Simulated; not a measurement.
Geometry (Å), basis STO-3G:
```xyz
7

C      1.10127    -0.42590     0.11882
N      0.05902     0.36915     0.25462
C     -1.13702     0.20228    -0.27307
H      2.03612    -0.17060     0.61037
H      1.07185    -1.35070    -0.47726
H     -1.39316    -0.65888    -0.90885
H     -1.91345     0.93786    -0.08115
```

Output of a run of the program:

```
WARN dft: RAYON_NUM_THREADS=1 ignored (pool sized by the plan → 1); use --threads N
Functional definition: HF
integrals: 0.00 GiB planned
259 factors; integrals over basis functions are off by at most 5.3e-5 eV
mean field: 0.04 GiB planned
mean field evaluation 1: about -3552.8899 eV, gradient 1.1e1 eV
mean field evaluation 2: about -3553.0297 eV, gradient 1.1e1 eV
mean field evaluation 4: about -3553.7460 eV, gradient 1.2e0 eV
mean field evaluation 8: about -3553.7581 eV, gradient 1.1e-2 eV
mean field evaluation 16: about -3553.6284 eV, gradient 5.4e-1 eV
mean field -3553.75805515 eV, -130.5981997031 hartree, gradient 1.6e-6 eV, S^2 0.000000; 0 other end points of the search recorded, 0 dependent functions left out; unrestricted orbitals would lower it
3 core orbitals not correlated
reference -3553.75805515 eV, -130.5981997031 hartree; 9, 9 occupied and 7, 7 virtual orbitals, 259 factors
second order -4.36756760 eV of doubles, -0.00000000 eV of singles
coupled cluster: 0.04 GiB planned
cycle   1  -4.97632169 eV  change   -6.1e-1 eV  update   7.4e-2
cycle   2  -5.31382054 eV  change   -3.4e-1 eV  update   2.9e-2
cycle   3  -5.35383338 eV  change   -4.0e-2 eV  update   7.7e-3
cycle   4  -5.35341517 eV  change    4.2e-4 eV  update   2.4e-3
cycle   5  -5.35188098 eV  change    1.5e-3 eV  update   5.2e-4
cycle   6  -5.35173962 eV  change    1.4e-4 eV  update   1.6e-4
cycle   7  -5.35174472 eV  change   -5.1e-6 eV  update   4.9e-5
cycle   8  -5.35175085 eV  change   -6.1e-6 eV  update   9.4e-6
coupled cluster: 0.04 GiB planned
perturbative correction -0.14063745 eV, -0.0051683308 hartree
Total energy: -3559.25044345 eV, -130.8000412502 hartree
```

### Question
Write an input that produces this run.

### Answer
Several could match; the one computed here: 
Input:
```yaml
crystal:
  periodic: [false, false, false]
  atoms:
    - {symbol: C, position_ang: [1.10126503, -0.42590153, 0.11882443]}
    - {symbol: N, position_ang: [0.05902261, 0.36914836, 0.25462138]}
    - {symbol: C, position_ang: [-1.13701915, 0.20228262, -0.27306636]}
    - {symbol: H, position_ang: [2.03612484, -0.17060416, 0.61036532]}
    - {symbol: H, position_ang: [1.07185192, -1.35069917, -0.47726420]}
    - {symbol: H, position_ang: [-1.39316111, -0.65888258, -0.90885189]}
    - {symbol: H, position_ang: [-1.91344924, 0.93786092, -0.08114727]}
basis:
  gaussian:
    orbitals: STO-3G
total_charge: -1
magnetization: {spin_polarized: false}
correlation: {method: ccsd_t, electrons: outside_noble_gas}
```
